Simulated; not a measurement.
Results of a calculation; reference values are marked as such.
Md XXXVIII, configuration [Kr] 4d10 4f14 5s2 5p2. Level of theory: non-relativistic Kohn-Sham, PBE, spin-polarised, spherical densities, point nucleus; open shells are filled with parallel spins first (spin-orbit coupling, left out, can overturn this in heavy ions); relativity is left out, which matters for an element this heavy (a radial shooting solver on a logarithmic mesh with Libxc functionals).

Radial electron density D(r) = 4 pi r^2 rho(r):

```
   r/bohr * D(r) (the largest magnitude, 190, reaches the edge; | marks zero)
0.0007354 |*
0.0009499 | *
 0.001237 |  *
 0.001611 |    *
 0.002081 |       *
 0.002709 |           *
   0.0035 |               *
 0.004557 |                      *
 0.005886 |                            *
 0.007665 |                                  *
 0.009981 |                                     *
  0.01289 |                                     *
  0.01679 |                                   *
  0.02169 |                                   *
  0.02824 |                                         *
  0.03648 |                                                  *
   0.0475 |                                                      *
  0.06185 |                                                 *
  0.07989 |                                               *
    0.104 |                                                    *
   0.1344 |                                                  *
    0.175 |                                      *
    0.226 |                                     *
   0.2943 |                                      *
   0.3832 |                      *
    0.495 |        *
   0.6446 |   *
   0.8327 |*
    1.084 *
    1.401 *
```

D(r) has 4 maxima, at r = 0.0113, 0.0460, 0.115, 0.265 bohr, and minima at 0.0189, 0.0755, 0.200 bohr, inside which lie 1.90, 11.41, 31.54 electrons.

The run behind this took 0.2 s of wall time on one thread (processor not recorded).
